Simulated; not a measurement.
Born–Oppenheimer molecular dynamics of ClGe3H7 (11 atoms, charge 0, multiplicity 1). It goes on from the last frame of an earlier run, with new velocities.

Computed with an electronic-structure code, RKS PBE/def2-SVP.

| Quantity | Value |
| --- | --- |
| ensemble | NVE (velocity Verlet) |
| time step | 0.5 fs |
| steps asked | 100 |
| starting velocities drawn for | 700 K |
| seed | 922864 |

Frames 1 fs apart, positions in Å.

Velocities at 0 fs (Å/ps):

```
Ge -3.15 2.37 1.43
Cl 1.14 -0.98 -0.28
H 2.54 28.22 -19.36
Ge 0.34 3.59 0.41
H 6.18 0.78 -9.86
H -10.99 -18.76 -0.91
H 64.56 -20.55 -14.32
Ge 1.14 -5.63 -0.72
H 23.92 27.61 -28.75
H 8.97 19.07 21.32
H -15.26 -25.54 -18.70
```

```xyz
11
Properties=species:S:1:pos:R:3 time_fs=0 energy_less_start_eV=0.000 T=700
Ge -0.167 0.012 -0.298
Cl -0.140 0.145 2.000
H 1.278 0.413 -0.667
Ge -1.410 2.053 -0.360
H -2.270 2.204 0.895
H -0.194 3.026 -0.551
H -2.419 2.180 -1.474
Ge -0.749 -2.362 -0.976
H -0.936 -3.284 0.201
H -2.106 -2.243 -1.880
H 0.406 -2.914 -1.783
11
Properties=species:S:1:pos:R:3 time_fs=1 energy_less_start_eV=0.048 T=659
Ge -0.170 0.014 -0.297
Cl -0.139 0.144 2.000
H 1.282 0.441 -0.687
Ge -1.410 2.057 -0.360
H -2.263 2.205 0.887
H -0.206 3.008 -0.551
H -2.357 2.160 -1.493
Ge -0.748 -2.367 -0.977
H -0.913 -3.259 0.176
H -2.093 -2.224 -1.856
H 0.393 -2.940 -1.804
11
Properties=species:S:1:pos:R:3 time_fs=2 energy_less_start_eV=0.104 T=612
Ge -0.173 0.017 -0.295
Cl -0.138 0.143 1.999
H 1.286 0.466 -0.708
Ge -1.409 2.060 -0.359
H -2.257 2.208 0.884
H -0.221 2.993 -0.550
H -2.302 2.142 -1.523
Ge -0.747 -2.373 -0.978
H -0.894 -3.241 0.163
H -2.073 -2.209 -1.827
H 0.383 -2.967 -1.829
11
Properties=species:S:1:pos:R:3 time_fs=3 energy_less_start_eV=0.123 T=595
Ge -0.176 0.019 -0.293
Cl -0.136 0.142 1.999
H 1.288 0.488 -0.728
Ge -1.409 2.064 -0.359
H -2.251 2.212 0.885
H -0.234 2.983 -0.547
H -2.255 2.127 -1.566
Ge -0.746 -2.378 -0.979
H -0.878 -3.234 0.168
H -2.049 -2.195 -1.796
H 0.375 -2.994 -1.857
11
Properties=species:S:1:pos:R:3 time_fs=4 energy_less_start_eV=0.106 T=609
Ge -0.179 0.021 -0.291
Cl -0.135 0.141 1.998
H 1.288 0.506 -0.748
Ge -1.408 2.067 -0.358
H -2.248 2.218 0.891
H -0.242 2.980 -0.542
H -2.218 2.114 -1.620
Ge -0.745 -2.382 -0.980
H -0.866 -3.239 0.190
H -2.025 -2.183 -1.765
H 0.367 -3.019 -1.885
11
Properties=species:S:1:pos:R:3 time_fs=5 energy_less_start_eV=0.091 T=622
Ge -0.182 0.023 -0.290
Cl -0.134 0.139 1.997
H 1.282 0.520 -0.766
Ge -1.408 2.071 -0.358
H -2.247 2.226 0.900
H -0.245 2.986 -0.536
H -2.187 2.103 -1.682
Ge -0.744 -2.387 -0.982
H -0.858 -3.252 0.226
H -2.007 -2.173 -1.737
H 0.356 -3.042 -1.914
11
Properties=species:S:1:pos:R:3 time_fs=6 energy_less_start_eV=0.110 T=606
Ge -0.184 0.024 -0.288
Cl -0.132 0.138 1.996
H 1.272 0.529 -0.782
Ge -1.408 2.074 -0.358
H -2.248 2.235 0.911
H -0.241 3.000 -0.529
H -2.160 2.094 -1.745
Ge -0.742 -2.391 -0.983
H -0.851 -3.271 0.271
H -1.998 -2.164 -1.714
H 0.343 -3.062 -1.940
11
Properties=species:S:1:pos:R:3 time_fs=7 energy_less_start_eV=0.158 T=565
Ge -0.187 0.026 -0.285
Cl -0.131 0.136 1.995
H 1.257 0.534 -0.795
Ge -1.407 2.077 -0.357
H -2.251 2.245 0.922
H -0.232 3.022 -0.521
H -2.134 2.088 -1.804
Ge -0.741 -2.396 -0.985
H -0.846 -3.290 0.317
H -2.003 -2.156 -1.698
H 0.326 -3.077 -1.963
11
Properties=species:S:1:pos:R:3 time_fs=8 energy_less_start_eV=0.217 T=515
Ge -0.190 0.028 -0.283
Cl -0.129 0.134 1.994
H 1.238 0.533 -0.807
Ge -1.407 2.080 -0.357
H -2.255 2.257 0.931
H -0.220 3.049 -0.510
H -2.108 2.084 -1.854
Ge -0.739 -2.400 -0.986
H -0.843 -3.305 0.358
H -2.021 -2.149 -1.689
H 0.305 -3.088 -1.982
11
Properties=species:S:1:pos:R:3 time_fs=9 energy_less_start_eV=0.272 T=467
Ge -0.192 0.029 -0.281
Cl -0.127 0.133 1.992
H 1.216 0.529 -0.816
Ge -1.407 2.083 -0.358
H -2.260 2.270 0.937
H -0.207 3.079 -0.497
H -2.082 2.082 -1.893
Ge -0.737 -2.404 -0.987
H -0.839 -3.315 0.392
H -2.050 -2.143 -1.685
H 0.281 -3.096 -1.997
11
Properties=species:S:1:pos:R:3 time_fs=10 energy_less_start_eV=0.317 T=428
Ge -0.194 0.031 -0.279
Cl -0.125 0.131 1.991
H 1.193 0.521 -0.824
Ge -1.407 2.087 -0.358
H -2.265 2.283 0.938
H -0.198 3.109 -0.483
H -2.054 2.083 -1.917
Ge -0.735 -2.409 -0.989
H -0.837 -3.318 0.414
H -2.087 -2.140 -1.684
H 0.253 -3.099 -2.007
11
Properties=species:S:1:pos:R:3 time_fs=11 energy_less_start_eV=0.342 T=407
Ge -0.196 0.032 -0.276
Cl -0.123 0.129 1.989
H 1.171 0.511 -0.830
Ge -1.407 2.090 -0.359
H -2.271 2.297 0.934
H -0.192 3.138 -0.465
H -2.025 2.087 -1.927
Ge -0.732 -2.413 -0.989
H -0.834 -3.312 0.423
H -2.125 -2.139 -1.683
H 0.224 -3.099 -2.015
```

Of the whole run (50 fs, mean temperature of the second half 590 K): The conserved energy stayed within 0.16 meV per atom of its start (net change 0.047 meV per atom), so the integration is sound. A run of 0.05 ps of so small a system gives no equilibrium averages.

Time of the run: 110 s on 4 threads of Intel(R) Xeon(R) Platinum 8488C (Sapphire Rapids), on a shared host, peak memory 0.27 GiB.
